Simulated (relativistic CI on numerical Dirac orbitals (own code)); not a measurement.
# Level scheme of Ra XLI

Calculated at this level of theory: Dirac-Coulomb-Breit CI, KLI orbitals optimised for each configuration, model QED, unscaled Slater integrals (own radial code, finite nucleus).

Configurations in the expansion (outside the closed core [Ar] 3d10): 4s2 4p6 4d10 4f2, 4s2 4p6 4d9 4f3, 4s2 4p6 4d10 4f 5s, 4s2 4p5 4d10 4f3, 4s2 4p6 4d10 4f 5p, 4s2 4p6 4d10 5s2, 4s 4p6 4d10 4f3, 4s2 4p6 4d10 5s 5p, 4s2 4p6 4d10 4f 5d, 4s2 4p6 4d9 4f2 5s, 4s2 4p6 4d10 5p2, 4s2 4p6 4d10 5s 5d, 4s2 4p6 4d10 4f 5f, 4s2 4p6 4d9 4f2 5p, 4s2 4p6 4d10 5p 5d, 4s2 4p6 4d10 4f 5g, 4s2 4p6 4d10 4f 6s, 4s2 4p6 4d10 5d2, 4s2 4p6 4d10 4f 6p, 4s2 4p5 4d10 4f2 5s, 4s2 4p6 4d10 4f 6d, 4s2 4p6 4d10 4f 6g, 4s2 4p6 4d10 4f 7s, 4s 4p6 4d10 4f 5s2, 4s 4p6 4d10 4f 5p2. Double excitations out of closed p, d and f shells are left out; levels of such configurations are missing from the list, as are those of other unlisted configurations, and high levels can miss mixing partners.

The lowest level is 4s2 4p6 4d10 4f2 3H_4, with 82 % of that term; Hund's rules for 4s2 4p6 4d10 4f2 give 3H with J = 4, in agreement.

```csv
No.,Configuration,Term,J,E (cm⁻¹),%,Next component (%)
1,4s2 4p6 4d10 4f2,3H,4,0,82,16 1G
2,4s2 4p6 4d10 4f2,3F,2,32309,75,22 1D
3,4s2 4p6 4d10 4f2,3H,5,86468,100,
4,4s2 4p6 4d10 4f2,1G,4,104375,45,40 3F
5,4s2 4p6 4d10 4f2,3F,3,106238,100,
6,4s2 4p6 4d10 4f2,3P,0,121156,81,18 1S
7,4s2 4p6 4d10 4f2,3H,6,139490,63,37 1I
8,4s2 4p6 4d10 4f2,3P,2,152926,46,35 1D
9,4s2 4p6 4d10 4f2,3P,1,177264,100,
10,4s2 4p6 4d10 4f2,3F,4,198904,58,39 1G
11,4s2 4p6 4d10 4f2,1I,6,206375,63,37 3H
12,4s2 4p6 4d10 4f2,3P,2,252056,52,43 1D
13,4s2 4p6 4d10 4f2,1S,0,354614,81,18 3P
14,4d9 4f3(4I°),5H°,4,2157053,32,19 3G°
15,4d9 4f3(4I°),5H°,3,2157853,43,28 5G°
16,4d9 4f3(4I°),5G°,2,2165806,80,18 3F°
17,4d9 4f3(4I°),5I°,5,2178498,26,20 3H°
18,4d9 4f3(2D°),3D°,2,2195863,26,21 5F°
19,4d9 4f3(4I°),5K°,6,2198944,26,20 3I°
20,4d9 4f3(4I°),3L°,7,2199319,36,25 5L°
21,4d9 4f3(4F°),5D°,1,2206553,33,20 3P°
22,4d9 4f3(2P°),3F°,4,2224879,21,21 3G°
23,4d9 4f3(4I°),5H°,5,2232838,38,23 5G°
24,4d9 4f3(4F°),5F°,3,2235195,24,20 5G°
25,4d9 4f3(4G°),5D°,0,2238233,74,24 3P°
26,4d9 4f3(4I°),5G°,4,2247312,30,13 3H°
27,4d9 4f3(4I°),5H°,6,2250565,38,32 5I°
28,4d9 4f3(4I°),5G°,3,2251835,38,18 3G°
29,4d9 4f3(2K°),3H°,4,2253625,35,17 5G°
30,4d9 4f3(4S°),5D°,3,2255233,27,17 3D°
```

Energies count from the lowest computed level; ° marks odd parity. Percentages are summed over parent terms; the parents shown are those of the largest component, closed shells are left out there.

The mean weight of the leading LS term, summed over parents, in these 30 levels is 52 %, and that of the leading jj configuration (from the same eigenvectors) 87 %, so jj coupling describes them better and the LS labels are nominal.

At this charge energies of transitions that change n are usually good to better than 1 %, and those within a shell (Δn = 0) to a few per cent. Terms inside the open d or f shell come out 10 to 20 % too wide with unscaled integrals.

LS names give the leading component of a level, which can be under half, so a name can repeat, a term be missing and a line seem to break the LS rules.

The run behind this took 3.8 s of wall time on one thread of Intel Xeon 6975P-C (Granite Rapids). The host was shared with other jobs.
